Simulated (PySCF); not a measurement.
# Checking a proposed structure

A compound C6H11ClOSi gives the data below (simulated from a calculation) and was assigned the structure `CC(C)/C([SiH3])=C/C(=O)Cl`.

¹³C{¹H} NMR (computed): δ 239.7 (C), 144.1 (C), 124.7 (CH2), 62.7 (CH2), 28.6 (CH2), 23.1 (CH3).

¹H NMR (300 MHz, computed): δ 5.50 (m, 1H), 5.35 (m, 1H), 4.58 (t, 2H), 3.23 (s, 2H), 3.21 (t, 2H), 1.79 (s, 3H).

Level of theory: structure optimised with GFN2-xTB, σ from GIAO-PBE0/pcSseg-1, in PySCF 2.14 (fast rotation and ring inversion assumed for equivalent nuclei, one conformer, no solvent model, relativity neglected).

Shifts are taken against calculated references (same method and geometry level): TMS for ¹H, ¹³C.

(1) Compare with the shifts computed for the proposed structure, pairing carbons in order of shift.

(2) Which isomer fits?

## Answers

(1) Atom-mapped SMILES (the numbers label the heavy atoms): `[CH3:1][CH:2]([CH3:3])/[C:4]([SiH3:5])=[CH:6]/[C:7](=[O:8])[Cl:9]`; H(Xn) means a hydrogen on atom n.

```json
{"atom": "C4", "computed for proposal": "201.3", "given list": "239.7", "difference": "-38.4"}
{"atom": "C7", "computed for proposal": "181.1", "given list": "144.1", "difference": "+37.0"}
{"atom": "C6", "computed for proposal": "136.6", "given list": "124.7", "difference": "+11.9"}
{"atom": "C2", "computed for proposal": "41.8", "given list": "62.7", "difference": "-20.9"}
{"atom": "C1", "computed for proposal": "23.5", "given list": "28.6", "difference": "-5.1"}
{"atom": "C3", "computed for proposal": "23.5", "given list": "23.1", "difference": "+0.4"}
```

The rms difference is 24.0 ppm and the largest -38.4 ppm at C4 (β carbon of a C=C–C=O unit). The proposal also would give 5 carbon signals, not 6. The carbon types in order of shift don't match either: C, C, CH, CH, CH3, CH3 for the proposal against C, C, CH2, CH2, CH2, CH3 in the data. The proposal doesn't fit.

(2) `C=C(C)CC(=O)[SiH2]CCl`.

1. Carbon types of the structure: 2 × C, 3 × CH2, 1 × CH3, leaving 2 H on heteroatoms.
2. δC 239.7: carbonyl carbon.
3. δC 144.1: fully substituted alkene carbon; an sp2 carbon of a C=C bond.
4. δC 124.7: terminal =CH2 carbon; the olefinic region.
5. δC 62.7: sp3 CH2 α to a carbonyl.

Other isomers checked: CCC(=O)/C(Cl)=C/[SiH2]C (rms 26.1 ppm); CC(C)=C(C=O)C[SiH2]Cl (rms 28.1 ppm).

This is the structure that produced the data.

Carbons that carry Cl, above all several Cl atoms, come out too deshielded, partly because spin–orbit coupling is missing. Shifts are as computed. Against solution values, carbons near 30 ppm lie about +3 ppm off and those near 130 ppm about +5 ppm; carbons on Cl a further +6 ppm. Of 1211 compounds with measured shifts, 218 miss one by over three times the rms of a fit or turn the order of signals round; such compounds aren't used in these exercises. No couplings were computed; multiplicities are counted from neighbouring protons, with m where these are inequivalent, close in shift, in a saturated or five-membered ring or joined by F or P, and br s for small geminal =CH2 splittings.

Time and hardware: 4 timed runs behind this (PBE0/pcSseg-1 NMR shielding; inputs of 20 atoms) took 49 s to 1.7 min of wall time each, on one thread of various Arm Neoverse and Intel Xeon processors. The hosts were shared with other jobs.
